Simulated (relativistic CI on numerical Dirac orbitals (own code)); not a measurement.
Radial Dirac CI calculation of Ce LIII.

Command:

```sh
python run_levels.py task.json out
```

Input:

```
atom Ce  Z=58  charge=52  electrons=6
nucleus A=140  rms_radius_fm=4.8771
hamiltonian dirac-coulomb  breit=on  qed=on  c_scale=1
orbitals kli  potential=per-configuration
slater_scale 1
correlation none
mixing on
grid step=0.0125 r_max=2.5
scf mixing=0.4 start=green max_iterations=20 tolerance=2e-08 node_fill=0.05
configurations
  [He] 2s2 2p2
  [He] 2s 2p3
  [He] 2p4
end
```

Output:

```
SCF 1: [He] 2s2 2p2
 iter      energy (Ha)   residual   last orbital (Ha)
    1     -5084.407877   2.25e+00   -415.06370
    2     -5086.783988   1.34e+00   -396.74758
    3     -5088.103078   1.55e-02   -370.46218
    4     -5088.103095   1.58e-03   -370.53942
    5     -5088.103100   3.03e-05   -370.50782
    6     -5088.103101   6.15e-06   -370.50779
    7     -5088.103101   2.67e-08   -370.50778
    8     -5088.103101   3.80e-09   -370.50778
SCF 2: [He] 2s 2p3
 iter      energy (Ha)   residual   last orbital (Ha)
    1     -5064.038234   2.32e+00   -415.06370
    2     -5066.678808   1.38e+00   -396.16760
    3     -5068.139525   1.73e-02   -369.11921
    4     -5068.139688   2.03e-03   -369.21823
    5     -5068.139706   1.41e-05   -369.18029
    6     -5068.139706   1.80e-06   -369.18058
    7     -5068.139706   1.35e-08   -369.18055
SCF 3: [He] 2p4
 iter      energy (Ha)   residual   last orbital (Ha)
    1     -5041.897502   2.39e+00   -415.06370
    2     -5044.862395   1.42e+00   -395.59031
    3     -5046.491327   1.91e-02   -367.79883
    4     -5046.491880   2.83e-03   -367.91150
    5     -5046.491886   1.96e-05   -367.86437
    6     -5046.491885   3.72e-06   -367.86482
    7     -5046.491885   1.50e-08   -367.86475
orbital energies (Ha): 1s -1665.1926  2s -396.4108  2p1/2 -388.9025  2p3/2 -370.5078
configuration averages (Ha): Dirac-Coulomb, Breit, QED
  2s2 2p2                      -5088.103101    4.024669    4.689862
  2s 2p3                       -5068.139706    4.092992    4.414941
  2p4                          -5046.491885    4.209251    4.140486
levels: no., configuration, term, J, E (cm-1), weight
   1 2s2 2p2                3P   0                0.0  0.70
   2 2s2 2p2                3P   1          3721031.9  1.00
   3 2s2 2p2                1D   2          3855766.2  0.63
   4 2s 2p3                 3P*  2          5386021.0  0.46
   5 2s 2p3                 3D*  1          5926981.1  0.34
   6 2s2 2p2                3P   2          7690559.0  0.63
   7 2s2 2p2                1S   0          8048577.6  0.69
   8 2s 2p3                 5S*  2          8949659.6  0.48
   9 2s 2p3                 3D*  3          9257911.9  1.00
  10 2s 2p3                 3P*  0          9593412.1  1.00
  11 2s 2p3                 3S*  1          9732721.8  0.47
  12 2s 2p3                 1D*  2          9818544.1  0.73
  13 2s 2p3                 3P*  1          9840590.7  0.56
  14 2p4                    3P   2         11602617.5  0.69
lowest total energy -5102.879996 Ha
end: converged
```

Against the reference input this run has: iteration limit 20. The reference run ends at -5102.879996 Ha with Breit and QED terms. The change (iteration limit 20) leaves the energy and the levels as they were.
